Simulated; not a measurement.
`[SiH3][CH2][AlH][Cl]` + `[SiH3][AsH2]` → `[SiH3]C[AsH][SiH3]` + `[AlH2][Cl]`  (substitution at a C–Al bond)

Computed with an electronic-structure code on PBE0-D4/def2-TZVP structures; ΔE is electronic, products minus reactants. CCSD(T)/CBS adds triple-zeta CCSD(T) − MP2 to the extrapolated MP2 energy (def2 sets, frozen cores). This one scheme is used for every species. DFT in def2-TZVPP. For As outer-core shells are correlated without core-valence functions, which leaves a few kJ/mol of doubt a bond. Scalar relativity is left out up to krypton. One conformer a species, not always the lowest.

| level | ΔE (kJ/mol) |
| --- | --- |
| PBE-D4 | 51.5 |
| HF/def2-QZVPP | 50.8 |

Question: What does CCSD(T)/CBS give? (Best estimate.)

Answer: Computed: +48.7 kJ/mol. The listed levels differ from it by 2.8, 2.1 kJ/mol.

Largest T1 diagnostic among the species: 0.011.

The D4 term adds −5.5 kJ/mol with B3LYP and −2.9 kJ/mol with PBE0; it sums over pairs of atoms, weighted by their polarisabilities, and B3LYP, whose exchange is more repulsive, gets the larger term. In def2-TZVPP, CCSD(T) changes the Hartree–Fock value by −3.2 kJ/mol (the triples alone add −1.0 kJ/mol) and MP2 changes it by −5.5 kJ/mol.

B3LYP here is the variant with VWN-RPA as its local correlation; programs differ in this.

CCSD(T)/CBS has its own doubt, a few kJ/mol and more with outer-core shells, so smaller differences from it don't rank the levels.

Wall-clock times of runs on species here (4 to 13 atoms): PBE-D4/def2-TZVPP single point (4 runs), 0.5 to 7 s each; CCSD(T)/def2-TZVPP single point (4 runs), 0.85 s to 6.6 min each. They ran on 2 to 4 threads of Arm Neoverse V1 or Intel Xeon Platinum 8259CL. The hosts were shared, so the times are rough. The program was a development build.
